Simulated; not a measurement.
Species: S4+. Configuration: [He] 2s2 2p5 3s2 4f1 (not the ground configuration). Method: Dirac Kohn-Sham, B86b exchange with PBE correlation, spin-unpolarised, spherical densities, finite nucleus; open shells are shared between the two j in proportion to 2j + 1; Fermi nuclear charge, rms radius 3.2611 fm; computed with a radial shooting solver on a logarithmic mesh with Libxc functionals.

Normalised radial functions P(r) = r R(r) (large component), r in bohr:

```
   r/bohr * 4f7/2 (the largest magnitude, 0.593, reaches the edge; | marks zero)
 0.005981 *
 0.007726 *
  0.01006 *
    0.013 *
  0.01679 *
  0.02186 *
  0.02824 *
  0.03677 *
   0.0475 *
  0.06135 *
  0.07989 *
   0.1032 *
   0.1344 *
   0.1736 *
   0.2242 *
    0.292 *
   0.3771 |*
   0.4872 | *
   0.6344 |   *
   0.8195 |       *
    1.067 |              *
    1.378 |                        *
     1.78 |                                     *
    2.318 |                                                 *
    2.995 |                                                      *
    3.869 |                                               *
    5.037 |                             *
    6.507 |            *
    8.473 |  *
    10.95 *
```

4f7/2: eigenvalue -19.086 eV, 0 radial nodes, <r> = 3.38 bohr, 90 % of the charge inside 4.95 bohr.

The calculation behind this needed 0.06 s of wall time on one thread (processor not recorded).
